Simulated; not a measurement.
The germanium ion Ge+, 31 electrons, occupied as [Ar] 3d9.75 4s2 4p1 5s0.25 (fractional occupations, a model configuration).

All-electron calculation, scalar-relativistic Kohn-Sham, PBE, spin-polarised, spherical densities, finite nucleus; open shells are filled with parallel spins first; Fermi nuclear charge, rms radius 4.0742 fm. Program: a radial shooting solver on a logarithmic mesh with Libxc functionals.

Energy parts (hartree):
total: -2098.23550
kinetic: 2136.26118
electron-nucleus: -5042.85858
Hartree: 887.47545
exchange-correlation: -79.11355

Orbitals (lengths in bohr, moments of r in powers of bohr):
| orbital | occ. | eigenvalue (hartree) | <1/r> |
|---|---|---|---|
| 1s up | 1 | -403.2995 | 32.38 |
| 1s down | 1 | -403.2980 | 32.38 |
| 2s up | 1 | -50.91074 | 7.106 |
| 2s down | 1 | -50.90296 | 7.107 |
| 2p up | 3 | -44.54965 | 6.967 |
| 2p down | 3 | -44.54300 | 6.967 |
| 3s up | 1 | -6.67539 | 2.288 |
| 3s down | 1 | -6.66114 | 2.287 |
| 3p up | 3 | -4.73053 | 2.135 |
| 3p down | 3 | -4.71609 | 2.135 |
| 3d up | 5 | -1.55251 | 1.796 |
| 3d down | 4.75 | -1.53641 | 1.798 |
| 4s up | 1 | -0.80906 | 0.6587 |
| 4s down | 1 | -0.76938 | 0.6626 |
| 4p up | 1 | -0.47853 | 0.5270 |
| 4p down | 0 | -0.43744 | 0.5262 |
| 5s up | 0.25 | -0.19818 | 0.2391 |

The highest occupied level is 5s up at -5.393 eV. The configuration is held as typed, so some empty levels lie below it. Summed over all electrons, <r^2> = 34.95 bohr^2, which gives a Langevin (diamagnetic) susceptibility term of -27.7 x 10^-6 cm^3/mol.

The calculation behind this needed 0.2 s on one thread (processor not recorded).
